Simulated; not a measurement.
Reaction (substitution at a C–C bond): `[SiH3]C#CC=S` + `[SiH3]S` → `[SiH3]C#CS[SiH3]` + `C=S`

Gas-phase electronic energies from the program, PBE0-D4/def2-TZVP geometries. CCSD(T)/CBS adds triple-zeta CCSD(T) − MP2 to the extrapolated MP2 energy (def2 sets, frozen cores). This one scheme is used for every species. DFT in def2-TZVPP. B3LYP here is the variant with VWN-RPA as its local correlation; programs differ in this.

Q: Is it downhill or uphill in electronic energy at CCSD(T)/CBS, and by how much? (Best estimate.)

A: Computed: Uphill: ΔE = +30.7 kJ/mol.

Q: What do these levels give: PBE-D4, r2SCAN-D4, PBE0-D4, B3LYP-D4, ωB97M-V, B3LYP, HF/def2-TZVPP, CCSD(T)/def2-TZVPP, MP2/def2-QZVPP, HF/CBS(def2), MP2/CBS(def2), CCSD/CBS(def2)? (Best estimate.)

A: the program gave: PBE-D4 37.8, r2SCAN-D4 39.9, PBE0-D4 35.2, B3LYP-D4 36.1, ωB97M-V 30.4, B3LYP 40.0, HF/def2-TZVPP 32.9, CCSD(T)/def2-TZVPP 31.4, MP2/def2-QZVPP 30.4, HF/CBS(def2) 32.9, MP2/CBS(def2) 30.1, CCSD/CBS(def2) 30.4 kJ/mol.

Largest T1 diagnostic among the species: 0.016.

The D4 term adds −3.9 kJ/mol with B3LYP and −2.3 kJ/mol with PBE0; it sums over pairs of atoms, weighted by their polarisabilities, and B3LYP, whose exchange is more repulsive, gets the larger term.

Wall-clock times of runs on species here (4 to 11 atoms): PBE-D4/def2-TZVPP single point (4 runs), 0.7 to 3 s each; CCSD(T)/def2-TZVPP single point (4 runs), 1.8 s to 2.6 min each. They ran on 2 to 4 threads of Arm Neoverse V1 or Arm Neoverse V2 (where recorded). Some hosts were shared, and the program was a development build.
